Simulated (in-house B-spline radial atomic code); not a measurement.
RPA and G0W0 on CAM-B3LYP: the hassium ion Hs⁺

Configuration [Rn] 5f14 6d5 7s2, highest spin, mean-field start CAM-B3LYP. Computed with an all-electron radial atomic-structure program (B-spline basis): all electrons, scalar-relativistic (spin-free one-electron X2C), finite nucleus, each spin shell either full or empty, empty states to l = 9 with an (l + 1/2)⁻⁴ tail; G0W0 by contour deformation at full frequency.

Without the two-electron picture change, the correlation of inner shells comes somewhat too large for so heavy an element.

Command:
```bash
python run_gw.py task.json out
```
Settings (radii: box in bohr, nucleus in fm):
```
Z                        108
electrons                107
configuration            [Rn] 5f14 6d5 7s2
hamiltonian              x2c
method                   camb3lyp
lmax                     9
rms_radius               5.96664
spin_polarised           True
box_radius               23.78
intervals                69
ion_configuration        [Rn] 5f14 6d5 7s1
```

Time taken, with all properties: 36 s on 1 thread of Intel(R) Xeon(R) Platinum 8488C, on a shared host.

Energies (hartree):

```csv
term,value
mean-field total,-42616.08964
Hartree-Fock functional on these orbitals,-42600.87085
direct second order,-11.585
second-order exchange,2.7915
SOSEX correction,2.6416
```

What is the RPA correlation energy, and what remains with SOSEX?

RPA gives -10.211 hartree (-2.6 eV per electron); RPA + SOSEX gives -7.5691, and the second-order doubles -8.7935 hartree (no singles). SOSEX takes back 26 % of the RPA value.

Quasi-particle levels (eV):

| level | occupied | mean field | Σx - vxc | Σc | QP weight | G0W0 |
| --- | --- | --- | --- | --- | --- | --- |
| 7s down | yes | -16.425 | 0.59 | ? | ? | ? |
| 6d up | yes | -17.863 | -2.69 | -0.03 | 0.894 | -20.585 |
| 7s up | yes | -18.516 | -1.27 | -0.94 | 0.880 | -20.725 |
| 5f down | yes | -56.61 | -8.63 | 4.09 | 0.853 | -61.15 |
| 6d down | no | -9.447 | 4.65 | -3.41 | 0.914 | -8.208 |

G0W0 = mean field + (Σx - vxc) + Σc, with Σc (partial-wave tail included) taken at the quasi-particle energy. Only the outer levels were computed.

Where does G0W0 put 7s down?

At -17.944 eV, with Σc = -2.11 eV and a quasi-particle weight of 0.945. The tabulated removal energy is 18.2 ± 0.5 eV (NIST, semi-empirical); the calculation leaves out spin-orbit coupling, Breit and QED terms, and what these don't explain is the method's own error.

What does it cost to remove one electron (to [Rn] 5f14 6d5 7s1) by differences of total energies, each species on its own start (correlation terms add to the Hartree-Fock functional)?

CAM-B3LYP 18.040 eV, Hartree-Fock functional 15.352 eV, + RPA 17.643 eV, + RPA + SOSEX 17.293 eV, + second order 18.601 eV. Tabulated: 18.2 ± 0.5 eV (NIST, semi-empirical); the calculation leaves out spin-orbit coupling, Breit and QED terms, and what these don't explain is the method's own error.
